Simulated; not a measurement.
C11H11W⁺, that is WCp(C6H6) with one electron fewer, relaxed as a singlet with RKS PBE-D4/def2-SVP, starting from the PBE-D4/def2-SVP geometry of the neutral doublet. Force threshold 0.03 eV/Å.

In the def2 sets W takes a core potential; there is no spin–orbit coupling. A triplet lies near this restricted singlet, and broken spin symmetry wasn't tried.

Start:

Cartesian coordinates in Å:
```
W -0.0233 -0.0036 -0.0075
C -1.4816 -0.5812 -1.7167
C -2.0452 0.5371 -1.0071
C -2.3140 0.1171 0.3429
C -1.9155 -1.2600 0.4679
C -1.4018 -1.6918 -0.8049
H -1.1865 -0.5915 -2.7730
H -2.2545 1.5280 -1.4281
H -2.7641 0.7321 1.1317
H -2.0084 -1.8785 1.3691
H -1.0345 -2.6971 -1.0447
C 2.0825 -0.7685 -0.0096
C 1.9978 0.3595 -0.9045
C 1.4700 1.6152 -0.4331
C 1.0267 1.7441 0.9322
C 1.1127 0.6177 1.8266
C 1.6402 -0.6379 1.3566
H 2.4499 -1.7364 -0.3778
H 2.2995 0.2498 -1.9555
H 1.3656 2.4624 -1.1252
H 0.5837 2.6881 1.2788
H 0.7340 0.7041 2.8548
H 1.6668 -1.5084 2.0270
```

```
step  energy (eV)  largest force component (eV/Å)  SCF passes
   1  -13384.3676                           0.273          25
   2  -13384.3788                           0.181          22
   3  -13384.3803                           0.090          23
   4  -13384.3814                           0.052          22
   5  -13384.3917                           1.147          32
   6  -13384.4446                           0.688          32
   7  -13384.5179                           0.366          29
   8  -13384.5209                           0.511          29
   9  -13384.5395                           0.256          29
  10  -13384.5396                           0.170          25
  11  -13384.5437                           0.032          24
  12  -13384.5441                           0.021          24
```

Force components are those of the run's own axes.

End:

```xyz
23

W    -0.1597    0.2837    0.1218
C    -1.3101   -0.5668   -1.7049
C    -2.1203    0.4272   -1.0722
C    -2.4162   -0.0261    0.2679
C    -1.8086   -1.3093    0.4610
C    -1.1062   -1.6354   -0.7533
H    -0.9329   -0.5348   -2.7341
H    -2.4480    1.3757   -1.5193
H    -2.9991    0.5280    1.0179
H    -1.8769   -1.9314    1.3617
H    -0.5567   -2.5647   -0.9435
C     1.7203   -0.8189   -0.0684
C     1.7605    0.3305   -0.9566
C     1.5501    1.6502   -0.4147
C     1.2869    1.8015    0.9885
C     1.2178    0.6686    1.8696
C     1.4277   -0.6547    1.3436
H     1.8805   -1.8252   -0.4766
H     1.9725    0.2006   -2.0262
H     1.5588    2.5275   -1.0761
H     1.0154    2.7959    1.3759
H     0.9630    0.8056    2.9298
H     1.3812   -1.5277    2.0083
```

By distances, no bond broke or formed. The bond that changes most is W1–C12, from 2.24 to 2.19 Å (atoms count from 1).

No frequencies were taken in this run, so the end may be a saddle point.

Hardware: 4 threads of Intel Xeon on a shared host. Wall time 1.7 min.
